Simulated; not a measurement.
Ionisation ladder of samarium, from Sm44+ to Sm61+. Each ion is in the ground configuration listed by NIST, and IE = E(next ion) - E(this ion), with E = 0 for the bare nucleus. All-electron calculation, scalar-relativistic Kohn-Sham, PBE, spin-polarised, spherical densities, finite nucleus; open shells are filled with parallel spins first (spin-orbit coupling, left out, can overturn this in heavy ions); Fermi nuclear charge, rms radius 5.0819 fm. Program: a radial shooting solver on a logarithmic mesh with Libxc functionals.

| species | configuration | E (hartree) | IE, Delta-SCF (eV) | <r> HOMO (bohr) | IE, NIST (eV) | kind | error (eV) |
|---|---|---|---|---|---|---|---|
| Sm44+ | [Ar] | -8718.7387 | 3719.6 | 0.230 | 3669 | theory | +50.6 |
| Sm45+ | [Ne] 3s2 3p5 | -8582.0467 | 3815.7 | 0.229 | 3766 | theory | +49.7 |
| Sm46+ | [Ne] 3s2 3p4 | -8441.8216 | 3910.5 | 0.227 | 3873 | theory | +37.5 |
| Sm47+ | [Ne] 3s2 3p3 | -8298.1145 | 4036.3 | 0.226 | 3971 | theory | +65.3 |
| Sm48+ | [Ne] 3s2 3p2 | -8149.7835 | 4135.1 | 0.225 | 4227 | theory | -91.9 |
| Sm49+ | [Ne] 3s2 3p1 | -7997.8198 | 4232.5 | 0.223 | 4337 | theory | -104.5 |
| Sm50+ | [Ne] 3s2 | -7842.2778 | 4562.7 | 0.229 | 4548 | theory | +14.7 |
| Sm51+ | [Ne] 3s1 | -7674.6003 | 4669.0 | 0.228 | 4655 | theory | +14.0 |
| Sm52+ | [Ne] | -7503.0187 | 10694.7 | 0.0836 | 10494 | theory | +200.7 |
| Sm53+ | [He] 2s2 2p5 | -7109.9948 | 10961.5 | 0.0831 | 10762 | theory | +199.5 |
| Sm54+ | [He] 2s2 2p4 | -6707.1667 | 11224.1 | 0.0825 | 11060 | theory | +164.1 |
| Sm55+ | [He] 2s2 2p3 | -6294.6888 | 11580.5 | 0.0817 | 11337 | theory | +243.5 |
| Sm56+ | [He] 2s2 2p2 | -5869.1150 | 11856.6 | 0.0812 | 12264 | theory | -407.4 |
| Sm57+ | [He] 2s2 2p1 | -5433.3932 | 12128.2 | 0.0807 | 12588 | theory | -459.8 |
| Sm58+ | [He] 2s2 | -4987.6890 | 13020.9 | 0.0923 | 12992 | theory | +28.9 |
| Sm59+ | [He] 2s1 | -4509.1788 | 13288.8 | 0.0918 | 13262.9 | theory | +26.0 |
| Sm60+ | [He] | -4020.8237 | 54136 | 0.0226 | 53986.1 | theory | +149.5 |
| Sm61+ | 1s1 | -2031.3762 | 55277 | 0.0225 | 55214.3 | theory | +62.3 |

Reference values: NIST Atomic Spectra Database (exp. = measured, semi-emp. = semi-empirical, theory = theoretical value adopted there). The ionisation energy per charge of the ion left behind rises most, in proportion, at Sm60+ ([He]), from 221.48 to 887.47 eV. Open shells are spherical and high-spin; term and fine-structure splittings are not resolved. Spin-orbit splitting is averaged out at the scalar-relativistic level.

Time and hardware: 18 timed runs behind this needed 0.03 to 0.11 s of wall time each (median 0.08 s), on one thread (processor not recorded).
